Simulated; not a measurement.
Q: The table gives one normalised radial function P(r) = r R(r) of Pa2+ in [Rn] 5f2 6d1 (r in bohr). All-electron calculation, scalar-relativistic Kohn-Sham, r2SCAN, spin-polarised, spherical densities, finite nucleus; open shells are filled with parallel spins first (spin-orbit coupling, left out, can overturn this in heavy ions); meta-GGA in the generalised Kohn-Sham scheme; Fermi nuclear charge, rms radius 5.6995 fm. Program: a radial shooting solver on a logarithmic mesh with Libxc functionals.

r         P
0.001619   0.0000
0.002575   0.0001
0.004095   0.0003
0.006512   0.0011
0.01027    0.0034
0.01634    0.0105
0.02599    0.0298
0.04133    0.0718
0.06574    0.1302
0.1046     0.1334
0.1663    -0.0271
0.2623    -0.2055
0.4172    -0.0099
0.6636     0.3216
1.055      0.0503
1.679     -0.5385
2.67      -0.6452
4.246     -0.3239
6.699     -0.0708

Which n and l does it have? It may be an empty orbital.

A: n = 6, l = 2: the number of nodes gives n - l - 1 = 3, the rise at small r (about r^(l+1), flatter next to the nucleus through relativity) gives l, and the extent must fit the shell. The curve is that of 6d down; the table hardly tells the two spins apart. 6d down (empty): eigenvalue -12.243 eV, 3 radial nodes at r = 0.157, 0.422, 1.10 bohr, <r> = 2.75 bohr, 90 % of the charge inside 4.14 bohr.

The calculation behind this took 0.26 s of wall time on one thread (processor not recorded).
